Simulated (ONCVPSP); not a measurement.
**Pseudopotential generation for zirconium: ONCV, PBE, scalar-relativistic.**

Zr (Z = 40), optimised norm-conserving Vanderbilt (ONCV), made with ONCVPSP 4.0.1 (PBE, scalar-relativistic). Core [Ar] 3d10, reference 4s2 4p6 4d3 5s1. Waves: 4s+5s: rc 0.45 bohr, ncon 4, nbas 7, qcut 27.2 1/bohr, 2 projectors; 4p: rc 1.85 bohr, ncon 4, nbas 9, qcut 7.3 1/bohr, 2 projectors, debl 0.6 Ha; 4d: rc 1.95 bohr, ncon 3, nbas 8, qcut 4.5 1/bohr, 2 projectors, debl 2.3 Ha. Local part: polynomial inside 0.40 bohr (lpopt 5, dvloc0 6 Ha). Core correction: Teter function, fcfact 3, rcfact 1.7.

Task: Does the generator finish with these settings?

Result: No. ONCVPSP 4.0.1 stopped with "ERROR pspot: first pseudo wave function has node, program will stop": the optimised pseudo-wave of the first projector has a node, so the radial equation cannot be inverted for a potential. The 4s radius of 0.45 bohr lies inside the outermost node of the all-electron wave at 0.55 bohr. It happened in the s channel.

Run time: the ONCVPSP run behind this lasted 0.35 s of wall time on one thread (processor not recorded).
